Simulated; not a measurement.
# CCSD(T) forces

CH3BO2, singlet, at a displaced guess of a reacting structure.

```tsv
atom	x (Å)	y (Å)	z (Å)
B1	-0.3417	-0.6624	-0.3905
H2	0.6096	0.1162	-0.6763
H3	-0.0055	-1.6292	0.0589
H4	-1.3546	-0.3920	-0.9613
O5	-0.5318	0.2626	1.0017
C6	0.3925	0.9458	0.4855
O7	1.2485	1.6499	0.5691
```

Computed with an electronic-structure code (basis: def2-TZVPP); correlated methods freeze the cores.

CCSD(T) forces from the calculation:
| atom | Fx | Fy | Fz (eV/Å) |
| --- | --- | --- | --- |
| B1 | -1.548 | 2.190 | 0.519 |
| H2 | 0.264 | -0.334 | -1.214 |
| H3 | 0.788 | -2.020 | 0.068 |
| H4 | 0.377 | -0.425 | -0.558 |
| O5 | 0.693 | 1.646 | -0.532 |
| C6 | -5.494 | -6.179 | 1.549 |
| O7 | 4.920 | 5.121 | 0.167 |

Question: Which atom feels the largest CCSD(T) force, and how large is it?

Answer: C6, 8.41 eV/Å, along (-0.65, -0.73, 0.18).

Root-mean-square difference of the force components from those of CCSD(T): PBE0-D4 0.223; wB97M-V 0.216; r2SCAN-D4 0.088; PBE-D4 0.281; revPBE-D4 0.367; SPW92 0.195 eV/Å.

The T1 diagnostic stays at or below 0.018. These are differences at one structure, and CCSD(T) in triple zeta is itself an approximation.

For scale, one of the runs: CCSD(T)/def2-TZVPP forces, 166 basis functions (an equivalent command: `dft run in.yaml --threads 4`). The run took 82 s on 4 CPU threads (shared host), with 2.8 GiB of host memory at its peak.
